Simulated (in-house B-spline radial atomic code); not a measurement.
Whole-atom quantities along the 16-electron series, configuration [Ne] 3s2 3p4. Computed with an all-electron radial atomic-structure program (B-spline basis): non-relativistic Hartree-Fock, average of the configuration, point nuclei.

This level leaves out relativity, spin-orbit splitting included, which matters for heavy ions.

```
  ion    Z  E/Z² (Eh)  Σ<r²> (bohr²)  n(0)/Z³ (bohr⁻³)  Lamb diamagnetic shielding (ppm)  repulsion over attraction
Rn70+   86    -2.1619        0.22693           0.71978                           6853.39                   0.036923
Fr71+   87    -2.1638        0.22126              0.72                           6936.22                   0.036511
Ra72+   88    -2.1656         0.2158           0.72022                           7019.06                   0.036108
Ac73+   89    -2.1675        0.21054           0.72043                            7101.9                   0.035714
Th74+   90    -2.1692        0.20547           0.72064                           7184.73                   0.035329
Pa75+   91     -2.171        0.20057           0.72084                           7267.57                   0.034951
 U76+   92    -2.1727        0.19586           0.72104                           7350.41                   0.034582
Np77+   93    -2.1744         0.1913           0.72123                           7433.24                    0.03422
Pu78+   94     -2.176        0.18691           0.72142                           7516.08                   0.033866
Am79+   95    -2.1776        0.18266           0.72161                           7598.92                   0.033519
Cm80+   96    -2.1792        0.17856           0.72179                           7681.75                   0.033179
Bk81+   97    -2.1807        0.17459           0.72197                           7764.59                   0.032846
Cf82+   98    -2.1822        0.17076           0.72214                           7847.43                   0.032519
Es83+   99    -2.1837        0.16705           0.72231                           7930.26                   0.032199
Fm84+  100    -2.1852        0.16346           0.72248                            8013.1                   0.031885
Md85+  101    -2.1866        0.15998           0.72265                           8095.94                   0.031577
No86+  102     -2.188        0.15661           0.72281                           8178.77                   0.031275
Lr87+  103    -2.1894        0.15335           0.72297                           8261.61                   0.030979
Rf88+  104    -2.1907        0.15019           0.72312                           8344.44                   0.030688
Db89+  105     -2.192        0.14713           0.72328                           8427.28                   0.030403
Sg90+  106    -2.1933        0.14416           0.72343                           8510.12                   0.030123
Bh91+  107    -2.1946        0.14128           0.72357                           8592.95                   0.029848
```

With what power of Z does the column «Σ<r²> (bohr²)» change over this range?

A fit of the logarithm of its size against log Z from Z = 86 to 107 has slope -2.17. Unscreened non-relativistic hydrogenic orbitals would give -2.

Timing: 22 timed runs behind this needed 0.02 to 0.04 s of wall time each (median 0.04 s), on one thread (processor not recorded).
